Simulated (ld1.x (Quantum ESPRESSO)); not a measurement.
# ytterbium (Yb): TM pseudisation with PBE, scalar-relativistic reference atom.

ld1.x (Quantum ESPRESSO) 7.5 was run on this input:

```
&input
   title='Yb', zed=70., rel=1, dft='PBE', iswitch=3,
   config='[Xe] 4f13 5d1 6s1.5 6p0.5',
   nld=3, rlderiv=3.40, eminld=-6.0, emaxld=5.0, deld=0.02
 /
 &inputp
   pseudotype=2, tm=.true., lloc=-2, rcloc=2.10,
   nlcc=.true., new_core_ps=.true., rcore=0.80,
   file_pseudopw='Yb.UPF', file_wfcaegen='ae.wfc', file_wfcncgen='nc.wfc', file_beta='beta', file_chi='chi'
 /
3
5S  1  0   2.00   0.00  1.20  1.20  0.0
5P  2  1   6.00   0.00  2.25  2.25  0.0
5D  3  2   1.00   0.00  3.15  3.15  0.0
 &test
   configts(1)='5s2 5p6 5d1 6s1.5 6p0.5'
 /
```

Command:

```bash
ld1.x < Yb.in > Yb.out
```

The program printed (shortened: banner, matrices, multipoles, cross overlaps and the repeated all-electron block are left out):

```
Program LD1 v.7.5
     --------------------------- All-electron run ----------------------------

     Yb
     scalar relativistic calculation

     atomic number is 70.00
     dft =PBE   lsd =0 sic =0 latt =0  beta=0.20 tr2=1.0E-14
     Exchange-correlation= PBE
                           (   1   4   3   4   0   0   0)
     mesh =1269 r(mesh) =  99.63413 a.u. xmin = -7.00 dx = 0.01250
     1 Ry =  13.60569312 eV, c = 137.03599908

     n l     nl                  e(Ry)          e(Ha)          e(eV)
     1 0     1S 1( 2.00)     -4502.0440     -2251.0220    -61253.4294
     2 0     2S 1( 2.00)      -763.2488      -381.6244    -10384.5293
     2 1     2P 1( 6.00)      -672.6774      -336.3387     -9152.2418
     3 0     3S 1( 2.00)      -172.5464       -86.2732     -2347.6129
     3 1     3P 1( 6.00)      -145.2498       -72.6249     -1976.2245
     4 0     4S 1( 2.00)       -34.4464       -17.2232      -468.6667
     4 1     4P 1( 6.00)       -25.4795       -12.7397      -346.6661
     3 2     3D 1(10.00)      -112.0383       -56.0191     -1524.3585
     5 0     5S 1( 2.00)        -4.4156        -2.2078       -60.0773
     5 1     5P 1( 6.00)        -2.3338        -1.1669       -31.7533
     4 2     4D 1(10.00)       -13.6813        -6.8407      -186.1441
     4 3     4F 1(13.00)        -0.7601        -0.3801       -10.3419
     5 2     5D 1( 1.00)        -0.1778        -0.0889        -2.4187
     6 0     6S 1( 1.50)        -0.3680        -0.1840        -5.0071
     6 1     6P 1( 0.50)        -0.1228        -0.0614        -1.6703

     final scf error:  9.0E-15 reached in  40 iterations

     Etot =  -28119.127107 Ry,  -14059.563553 Ha, -382580.214304 eV

     Ekin =   30648.092138 Ry,   15324.046069 Ha,  416988.536435 eV
     Encl =  -69185.965053 Ry,  -34592.982527 Ha, -941323.008934 eV
     Eh   =   11003.459441 Ry,    5501.729720 Ha,  149709.692444 eV
     Exc  =    -584.713633 Ry,    -292.356816 Ha,   -7955.434249 eV

     normalization and overlap integrals

     s(1S/1S) =  1.000000  <r> =   0.0197  <r2> =    0.0005  r(max) =   0.0123
     s(2S/2S) =  1.000000  <r> =   0.0833  <r2> =    0.0082  r(max) =   0.0708
     s(2P/2P) =  1.000000  <r> =   0.0741  <r2> =    0.0067  r(max) =   0.0572
     s(3S/3S) =  1.000000  <r> =   0.2167  <r2> =    0.0537  r(max) =   0.1997
     s(3P/3P) =  1.000000  <r> =   0.2162  <r2> =    0.0542  r(max) =   0.1972
     s(4S/4S) =  1.000000  <r> =   0.4875  <r2> =    0.2683  r(max) =   0.4557
     s(4P/4P) =  1.000000  <r> =   0.5176  <r2> =    0.3049  r(max) =   0.4790
     s(3D/3D) =  1.000000  <r> =   0.1961  <r2> =    0.0451  r(max) =   0.1595
     s(5S/5S) =  1.000000  <r> =   1.1919  <r2> =    1.6001  r(max) =   1.0661
     s(5P/5P) =  1.000000  <r> =   1.4148  <r2> =    2.2809  r(max) =   1.2232
     s(4D/4D) =  1.000000  <r> =   0.5585  <r2> =    0.3621  r(max) =   0.4912
     s(4F/4F) =  1.000000  <r> =   0.7405  <r2> =    0.7297  r(max) =   0.4790
     s(5D/5D) =  1.000000  <r> =   2.8056  <r2> =    9.9739  r(max) =   1.8478
     s(6S/6S) =  1.000000  <r> =   3.6499  <r2> =   15.1832  r(max) =   3.0849
     s(6P/6P) =  1.000000  <r> =   5.2915  <r2> =   32.4813  r(max) =   4.2695

     ------------------------ End of All-electron run ------------------------

     --------------------- Generating NC pseudopotential ---------------------

      Generating local potential from pseudized AE potential:
      Matching radius rcloc =   2.1000
      Enforcing V''(0)=0 (lloc=-2)

      Local pseudo, rcloc= 2.120 Estimated cut-off energy=     7.16 Ry

      Computing core charge for nlcc:

       r > 0.81 : true rho core
      Core charge pseudized with two Bessel functions
      Integrated core pseudo-charge :  37.29

      Wfc   5S  rcut= 1.193  Using Troullier-Martins method

      Wfc   5P  rcut= 2.229  Using Troullier-Martins method

      Wfc   5D  rcut= 3.163  Using Troullier-Martins method

     ------------------- End of pseudopotential generation -------------------

     Computing logarithmic derivative in   3.38812
     Computing logarithmic derivative in   3.38812
     Computing the partial wave expansion
     R is outside the sphere for l=    0 j= 0.00
     R is outside the sphere for l=    1 j= 0.00
     R is outside the sphere for l=    2 j= 0.00

     ---------------------- Testing the pseudopotential ----------------------

     Yb
     scalar relativistic calculation

     atomic number is 70.00   valence charge is 11.00
     dft =PBE   lsd =0 sic =0 latt =0  beta=0.20 tr2=1.0E-14
     mesh =1269 r(mesh) =  99.63413 xmin = -7.00 dx = 0.01250

     n l     nl             e AE (Ry)        e PS (Ry)    De AE-PS (Ry)
     1 0     5S   1( 2.00)       -4.41560       -4.41567        0.00007
     2 1     5P   1( 6.00)       -2.33383       -2.33383        0.00000
     3 2     5D   1( 1.00)       -0.17777       -0.17777        0.00000
     2 0     6S   1( 1.50)       -0.36801       -0.37787        0.00986  !
     3 1     6P   1( 0.50)       -0.12276       -0.12257       -0.00019

     eps = 4.1E-15  iter = 20

     Etot =  -28119.127107 Ry,  -14059.563553 Ha, -382580.214304 eV
     Etotps =  -219.085615 Ry,    -109.542808 Ha,   -2980.811649 eV

     Ekin =      24.486241 Ry,      12.243121 Ha,     333.152285 eV
     Encl =    -138.328392 Ry,     -69.164196 Ha,   -1882.053651 eV
     Ehrt =      61.185438 Ry,      30.592719 Ha,     832.470296 eV
     Ecxc =    -151.529495 Ry,     -75.764748 Ha,   -2061.663812 eV
     (Ecc =    -135.914950 Ry,     -67.957475 Ha,   -1849.217098 eV)
     Epseu=     -14.899408 Ry,      -7.449704 Ha,    -202.716768 eV

     ---------------------- End of pseudopotential test ----------------------
```

ld1.x takes every shell without a wave as core, so the model core holds the 6p, 6s electrons as well and exchange and correlation see them twice. This cancels in the reference configuration, but the file is broken for other ones, and its errors say nothing about a proper core correction.

Generation and configuration tests took about 2.1 s on one core of a shared server CPU.

Transferability test of the new file with ld1.x, input:

```
&input
   title='Yb', zed=70., rel=1, dft='PBE', iswitch=2,
   config='[Xe] 4f13 5d1 6s1.5 6p0.5'
 /
 &test
   file_pseudo='Yb.UPF', nconf=8,
   configts(1)='5s2 5p6 5d1 6s1.5 6p0.5',
   configts(2)='5s2 5p6 5d1 6s2 6p0',
   configts(3)='5s2 5p6 5d1 6s1 6p0',
   configts(4)='5s2 5p6 5d1 6s0 6p0',
   configts(5)='5s2 5p6 5d2 6s1 6p0',
   configts(6)='5s2 5p6 5d1 6s0 6p1',
   configts(7)='5s2 5p6 5d1 6s1 6p1',
   configts(8)='5s2 5p6 5d0 6s2 6p1'
 /
```

```bash
ld1.x < Yb.test.in > Yb.test.out
```

Pseudopotential blocks of its output, shortened (energy terms left out):

```
     ---------------------- Testing the pseudopotential ----------------------

     n l     nl             e AE (Ry)        e PS (Ry)    De AE-PS (Ry)
     1 0     5S   1( 2.00)       -4.41560       -4.41567        0.00007
     2 1     5P   1( 6.00)       -2.33383       -2.33383        0.00000
     3 2     5D   1( 1.00)       -0.17777       -0.17777        0.00000
     2 0     6S   1( 1.50)       -0.36801       -0.37787        0.00986  !
     3 1     6P   1( 0.50)       -0.12276       -0.12257       -0.00019

     eps = 4.0E-15  iter = 20

     Etot =  -28119.127107 Ry,  -14059.563553 Ha, -382580.214304 eV
     Etotps =  -219.085615 Ry,    -109.542808 Ha,   -2980.811650 eV

     ---------------------- End of pseudopotential test ----------------------

          ---------------------- Testing the pseudopotential ----------------------

     n l     nl             e AE (Ry)        e PS (Ry)    De AE-PS (Ry)
     1 0     5S   1( 2.00)       -4.36142       -4.35822       -0.00320
     2 1     5P   1( 6.00)       -2.27997       -2.27738       -0.00259
     3 2     5D   1( 1.00)       -0.13672       -0.13581       -0.00091
     2 0     6S   1( 2.00)       -0.33616       -0.34445        0.00829  !
     3 1     6P   1( 0.00)       -0.09848       -0.10017        0.00169

     eps = 2.4E-15  iter = 19

     Etot =  -28119.247771 Ry,  -14059.623885 Ha, -382581.856019 eV
     Etotps =  -219.210538 Ry,    -109.605269 Ha,   -2982.511315 eV
     dEtot_ae =      -0.120664 Ry
     dEtot_ps =      -0.124923 Ry,   Delta E=       0.004259 Ry

     ---------------------- End of pseudopotential test ----------------------

          ---------------------- Testing the pseudopotential ----------------------

     n l     nl             e AE (Ry)        e PS (Ry)    De AE-PS (Ry)
     1 0     5S   1( 2.00)       -4.85153       -4.86950        0.01797  !
     2 1     5P   1( 6.00)       -2.77006       -2.78659        0.01653  !
     3 2     5D   1( 1.00)       -0.58465       -0.60075        0.01610  !
     2 0     6S   1( 1.00)       -0.74020       -0.77360        0.03340  !
     3 1     6P   1( 0.00)       -0.43926       -0.46388        0.02462  !

     eps = 5.3E-15  iter = 20

     Etot =  -28118.714521 Ry,  -14059.357261 Ha, -382574.600788 eV
     Etotps =  -218.657230 Ry,    -109.328615 Ha,   -2974.983174 eV
     dEtot_ae =       0.412586 Ry
     dEtot_ps =       0.428385 Ry,   Delta E=      -0.015799 Ry

     ---------------------- End of pseudopotential test ----------------------

          ---------------------- Testing the pseudopotential ----------------------

     n l     nl             e AE (Ry)        e PS (Ry)    De AE-PS (Ry)
     1 0     5S   1( 2.00)       -5.43393       -5.48014        0.04621  !
     2 1     5P   1( 6.00)       -3.34915       -3.39108        0.04193  !
     3 2     5D   1( 1.00)       -1.10945       -1.14561        0.03615  !
     2 0     6S   1( 0.00)       -1.19549       -1.25960        0.06411  !
     3 1     6P   1( 0.00)       -0.83088       -0.88740        0.05652  !

     eps = 3.3E-15  iter = 15

     Etot =  -28117.751302 Ry,  -14058.875651 Ha, -382561.495529 eV
     Etotps =  -217.644628 Ry,    -108.822314 Ha,   -2961.206017 eV
     dEtot_ae =       1.375805 Ry
     dEtot_ps =       1.440987 Ry,   Delta E=      -0.065183 Ry

     ---------------------- End of pseudopotential test ----------------------

          ---------------------- Testing the pseudopotential ----------------------

     n l     nl             e AE (Ry)        e PS (Ry)    De AE-PS (Ry)
     1 0     5S   1( 2.00)       -4.28289       -4.28855        0.00566  !
     2 1     5P   1( 6.00)       -2.20814       -2.21342        0.00528  !
     3 2     5D   1( 2.00)       -0.10259       -0.10673        0.00414
     2 0     6S   1( 1.00)       -0.31687       -0.32992        0.01304  !
     3 1     6P   1( 0.00)       -0.09424       -0.09859        0.00435

     eps = 1.6E-15  iter = 20

     Etot =  -28119.040361 Ry,  -14059.520181 Ha, -382579.034070 eV
     Etotps =  -218.993979 Ry,    -109.496989 Ha,   -2979.564870 eV
     dEtot_ae =       0.086746 Ry
     dEtot_ps =       0.091637 Ry,   Delta E=      -0.004891 Ry

     ---------------------- End of pseudopotential test ----------------------

          ---------------------- Testing the pseudopotential ----------------------

     n l     nl             e AE (Ry)        e PS (Ry)    De AE-PS (Ry)
     1 0     5S   1( 2.00)       -4.95765       -4.98708        0.02943  !
     2 1     5P   1( 6.00)       -2.87426       -2.90021        0.02596  !
     3 2     5D   1( 1.00)       -0.66488       -0.68354        0.01865  !
     2 0     6S   1( 0.00)       -0.79950       -0.83427        0.03478  !
     3 1     6P   1( 1.00)       -0.49137       -0.50966        0.01828  !

     eps = 8.6E-15  iter = 11

     Etot =  -28118.409901 Ry,  -14059.204950 Ha, -382570.456215 eV
     Etotps =  -218.340018 Ry,    -109.170009 Ha,   -2970.667287 eV
     dEtot_ae =       0.717206 Ry
     dEtot_ps =       0.745597 Ry,   Delta E=      -0.028391 Ry

     ---------------------- End of pseudopotential test ----------------------

          ---------------------- Testing the pseudopotential ----------------------

     n l     nl             e AE (Ry)        e PS (Ry)    De AE-PS (Ry)
     1 0     5S   1( 2.00)       -4.46781       -4.47197        0.00415
     2 1     5P   1( 6.00)       -2.38557       -2.38887        0.00330
     3 2     5D   1( 1.00)       -0.21671       -0.21805        0.00134
     2 0     6S   1( 1.00)       -0.39716       -0.40880        0.01164  !
     3 1     6P   1( 1.00)       -0.14484       -0.14317       -0.00167

     eps = 9.2E-15  iter = 15

     Etot =  -28119.002729 Ry,  -14059.501365 Ha, -382578.522062 eV
     Etotps =  -218.955361 Ry,    -109.477681 Ha,   -2979.039453 eV
     dEtot_ae =       0.124378 Ry
     dEtot_ps =       0.130254 Ry,   Delta E=      -0.005877 Ry

     ---------------------- End of pseudopotential test ----------------------

          ---------------------- Testing the pseudopotential ----------------------

     n l     nl             e AE (Ry)        e PS (Ry)    De AE-PS (Ry)
     1 0     5S   1( 2.00)       -4.59813       -4.59235       -0.00578  !
     2 1     5P   1( 6.00)       -2.50523       -2.49990       -0.00533  !
     3 2     5D   1( 0.00)       -0.28508       -0.28115       -0.00392
     2 0     6S   1( 2.00)       -0.43480       -0.44240        0.00760  !
     3 1     6P   1( 1.00)       -0.16019       -0.15489       -0.00530  !

     eps = 7.7E-15  iter = 15

     Etot =  -28119.168521 Ry,  -14059.584260 Ha, -382580.777765 eV
     Etotps =  -219.132152 Ry,    -109.566076 Ha,   -2981.444817 eV
     dEtot_ae =      -0.041414 Ry
     dEtot_ps =      -0.046537 Ry,   Delta E=       0.005123 Ry

     ---------------------- End of pseudopotential test ----------------------
```
